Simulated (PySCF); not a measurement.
Compound: C₅H₇F₂NOSi.
Structure used (PBE0-D3(BJ)/def2-SVP), in Å, numbered top down from 1:
```xyz
17
C5H7F2NOSi angstrom
N      2.5919    2.9468   -0.7227
C      1.9272    2.1137   -0.2661
Si     0.8755    0.7728    0.4661
C      1.1470   -0.8525   -0.4288
C     -0.0347   -1.7663   -0.1291
F     -0.0430   -2.0109    1.2328
O     -1.2538   -1.2612   -0.5181
C     -1.7656   -0.1530    0.1956
C     -0.9524    1.1210    0.0631
F     -0.9897    1.5551   -1.2538
H      1.1440    0.7362    1.9271
H      2.0891   -1.3476   -0.1521
H      1.1703   -0.6500   -1.5112
H      0.0609   -2.7392   -0.6369
H     -1.8765   -0.3998    1.2662
H     -2.7685    0.0184   -0.2220
H     -1.4073    1.8975    0.7027
```

Computed with PySCF at PBE0/pcSseg-1 and B3LYP/def2-SVPD, non-relativistic, on one gas-phase PBE0-D3(BJ)/def2-SVP geometry that isn't relaxed in the solvent. The solvent is an IEF-PCM continuum (cavity from Bondi-type radii × 1.2). Specific hydrogen bonds and non-electrostatic terms are outside this model.

Gas phase at PBE0/pcSseg-1: HOMO -8.51 eV, LUMO -0.78 eV, dipole 3.44 D.

Q: What does the continuum do to the energy, the frontier levels and the dipole at PBE0/pcSseg-1 in dichloromethane and acetonitrile?

A: 
```csv
solvent,ε,E(solvent) − E(gas) (kcal/mol),polarisation term (kcal/mol),distortion of the solute (kcal/mol),HOMO (eV),LUMO (eV),dipole (D)
dichloromethane,8.93,-8.11,-9.32,1.21,-8.24,-0.73,4.29
acetonitrile,35.69,-9.35,-10.96,1.61,-8.21,-0.73,4.42
```

The polarisation term is half the interaction of the solute with the surface charges that it induces; the rest is the cost of distorting the solute's density. The sum is the electrostatic part of solvation alone. From dichloromethane to acetonitrile the lowering changes by a factor 1.15, Onsager's factor (ε − 1)/(2ε + 1) by 1.14 and ε itself by 4.0.

Q: Which radius a makes the point-dipole formula ΔE = −[(ε − 1)/(2ε + 1)]·μ²/a³ give the value in acetonitrile, with the gas-phase dipole?

A: μ = 1.353 au and |ΔE| = 0.01489 Eh give a = 2.06 Å; the farthest nucleus lies 3.99 Å from the centroid of the nuclei, so such a sphere wouldn't even hold the nuclei. The formula assumes a rigid point dipole at the centre of a sphere.

Q: Give the dipole vector in the frame of the coordinates (D, pointing from negative to positive charge), gas and acetonitrile.

A: Gas (-1.56, -2.42, 1.88), solvent (-1.95, -3.06, 2.53). Its length changes by +29 % and its direction by 2°.

Q: Which Hirshfeld charges (PBE0/pcSseg-1) respond most in acetonitrile (means over atoms taken as equivalent)?

A: 
```json
{"atoms": "N1", "environment": "cyano nitrogen", "gas (e)": "-0.186", "solvent (e)": "-0.241", "change": "-0.055"}
{"atoms": "C2", "environment": "cyano carbon", "gas (e)": "-0.034", "solvent (e)": "-0.016", "change": "+0.018"}
{"atoms": "F10", "environment": "alkyl fluorine", "gas (e)": "-0.108", "solvent (e)": "-0.125", "change": "-0.017"}
{"atoms": "H17", "environment": "methine hydrogen", "gas (e)": "+0.053", "solvent (e)": "+0.067", "change": "+0.014"}
{"atoms": "O7", "environment": "cyclic ether oxygen", "gas (e)": "-0.138", "solvent (e)": "-0.152", "change": "-0.014"}
{"atoms": "Si3", "environment": "SiH silicon", "gas (e)": "+0.387", "solvent (e)": "+0.397", "change": "+0.010"}
{"atoms": "H12", "environment": "methylene hydrogen", "gas (e)": "+0.055", "solvent (e)": "+0.064", "change": "+0.009"}
{"atoms": "H15", "environment": "methylene hydrogen", "gas (e)": "+0.043", "solvent (e)": "+0.051", "change": "+0.008"}
```

Q: Which Mayer bond orders change most in acetonitrile?

A: 
```tsv
bond	length (Å)	gas	solvent	change
C9–F10	1.387	0.824	0.799	-0.025
N1–C2	1.159	2.913	2.934	+0.021
C2–Si3	1.855	0.827	0.807	-0.020
C5–F6	1.384	0.871	0.859	-0.012
O7–C8	1.414	0.905	0.894	-0.011
Si3–C4	1.875	0.919	0.929	+0.010
C8–C9	1.517	1.016	1.024	+0.008
C5–O7	1.376	1.018	1.011	-0.007
```

Q: How do the nuclear quadrupole coupling constants eQVzz/h respond in acetonitrile?

A: 
| nucleus | Q (barn) | gas (MHz) | solvent (MHz) | η gas | η solvent |
| --- | --- | --- | --- | --- | --- |
| 14N at N1 | 0.02044 | -5.49 | -5.12 | 0.03 | 0.02 |
| 17O at O7 | -0.0256 | -12.06 | -11.87 | 0.83 | 0.83 |

Gas phase at B3LYP/def2-SVPD: HOMO -8.37 eV, LUMO -1.08 eV, dipole 3.47 D.

Q: What does the continuum do to the energy, the frontier levels and the dipole at B3LYP/def2-SVPD in acetonitrile?

A: 
| solvent | ε | E(solvent) − E(gas) (kcal/mol) | polarisation term (kcal/mol) | distortion of the solute (kcal/mol) | HOMO (eV) | LUMO (eV) | dipole (D) |
| --- | --- | --- | --- | --- | --- | --- | --- |
| acetonitrile | 35.69 | -9.56 | -11.41 | 1.85 | -8.05 | -1.03 | 4.51 |

Q: How does the static polarisability (B3LYP/def2-SVPD, frozen core, with the continuum's full static response) change?

A: 
| medium | isotropic (au) | principal values (au) | ⟨r²⟩ of the electrons (bohr²) |
| --- | --- | --- | --- |
| gas | 90.0 | 77.2, 85.7, 107.1 | 1610.4 |
| acetonitrile | 119.2 | 106.5, 112.9, 138.2 | 1612.8 |

The isotropic value in acetonitrile is 1.33 times the gas-phase one; no cavity-field correction is applied. ⟨r²⟩ is taken about the centre of nuclear charge.

The run took 28 s wall on one thread of an Intel Xeon 6975P-C, no GPU (shared host), and the process peaked at 1.2 GiB of memory. This is the whole shielding run at PBE0/pcSseg-1 in acetonitrile, SCF included.
